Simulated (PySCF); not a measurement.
Species: C4H4O4S.
SMILES with atom numbers: `[O:1]=[S:2](=[O:3])([OH:4])[c:5]1[cH:6][cH:7][cH:8][o:9]1` (hydrogens: H10 on O4; H11 on C6; H12 on C7; H13 on C8)

Geometry (GFN2-xTB, Å), atoms numbered from 1 in this order:
```xyz
13
C4H4O4S angstrom
O     -2.4280    1.1263    0.5810
S     -1.8738    0.0341   -0.1543
O     -2.2849   -0.2064   -1.4934
O     -2.1195   -1.2936    0.7190
C     -0.1084    0.1138   -0.1286
C      0.8172    0.0206   -1.1213
C      2.0748    0.1572   -0.4836
C      1.8051    0.3223    0.8419
O      0.4805    0.2968    1.0640
H     -2.4635   -1.0391    1.5768
H      0.6144   -0.1262   -2.1608
H      3.0376    0.1358   -0.9503
H      2.4440    0.4589    1.6920
```

Theory: TDDFT CAM-B3LYP/def2-SVPD, vertical, gas phase, core orbitals frozen in the response (PySCF).

Transition dipole moments from the ground state, in atomic units and in the frame of the coordinates above (overall signs are arbitrary), for the states with f of 0.002 or more among the lowest 8:

| state | E (hartree) | μx | μy | μz |
| --- | --- | --- | --- | --- |
| S1 | 0.2184 | -1.380 | -0.117 | -0.334 |
| S2 | 0.2535 | 0.248 | -0.019 | -0.173 |
| S3 | 0.2584 | -0.012 | 0.141 | -0.003 |
| S4 | 0.2794 | 0.036 | 0.156 | -0.067 |
| S5 | 0.2826 | -0.064 | -0.180 | 0.142 |
| S7 | 0.2896 | -0.227 | 0.278 | 0.454 |
| S8 | 0.2970 | -0.394 | -0.041 | 0.741 |

Question: Work out the oscillator strengths.

Answer: f = (2/3) ΔE |μ|² with ΔE in hartree (27.2114 eV).

```
state  |μ|² (au)  |μ| (D)      f
   S1      2.029     3.62  0.295
   S2      0.092     0.77  0.015
   S3      0.020     0.36  0.003
   S4      0.030     0.44  0.006
   S5      0.057     0.60  0.011
   S7      0.334     1.47  0.065
   S8      0.706     2.14  0.140
```

Question: Which bond between heavy atoms lies closest to the direction of the S1 transition dipole?

Answer: S2–C5 and C6–C7, at 13° from it; next C8–O9 at 23°.

Question: What angle do the transition dipoles of S2 and S8 make?

Answer: |cos θ| = |μa·μb| / (|μa| |μb|) = 0.88, so θ ≈ 28° (taken between 0 and 90°, since the signs are arbitrary).

Question: What peak molar absorption coefficient would the strongest computed level give as a lone Gaussian band 0.4 eV wide at half height?

Answer: ε(max) = 2.175×10⁸ f / FWHM, with the width in cm⁻¹. S1: 2.175×10⁸ × 0.2955 / 3226 ≈ 20000 L mol⁻¹ cm⁻¹.

On one thread, x86-64 server (shared host), this took 78 s wall.

One conformer stands for the species.
